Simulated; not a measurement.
Series: H-ended zinc-blende InSb [110] rods of face-fused cages. Gas-phase values, no solvent. Each species was relaxed from one start; no search for lower structures was made at this level. In the def2 sets, heavy atoms carry core potentials. All members: neutral, multiplicity 1. The rods are polar: the dipole grows from 8 D at 2 cages to 55 D at 10 and lies mostly along the rod, so the gaps need not reflect confinement alone. Level: PBE-D3(BJ)/def2-SVP.

```tsv
species	n (atoms other than H)	1/n	HOMO–LUMO gap (eV)
In23Sb23H52 rod of 10 cages	46	0.0217	0.56
In19Sb19H44 rod of 8 cages	38	0.0263	0.93
In15Sb15H36 rod of 6 cages	30	0.0333	1.37
In11Sb11H28 rod of 4 cages	22	0.0455	withheld
In7Sb7H20 rod of 2 cages	14	0.0714	2.90
```

### Question
Fit HOMO–LUMO gap = a + b·x to the 4 complete rows by least squares, with x = 1/n. Give a, b and the rms residual, and predict the withheld value.

### Answer
Means of the 4 rows: x̄ = 0.038175, ȳ = 1.44 eV. Σ(x − x̄)² = 0.0015401 and Σ(x − x̄)(y − ȳ) = 0.069404, so b = 45.065 and a = ȳ − b·x̄ = -0.280 eV. The rms residual is 0.104 eV. At x = 0.0455 the line gives 1.77 eV. The run for In11Sb11H28 rod of 4 cages gave 1.97 eV, so the line is off by 0.20 eV, within twice the rms residual. The line serves only for interpolation: its negative intercept is not the gap of an infinite rod.

Codes: unnamed code.
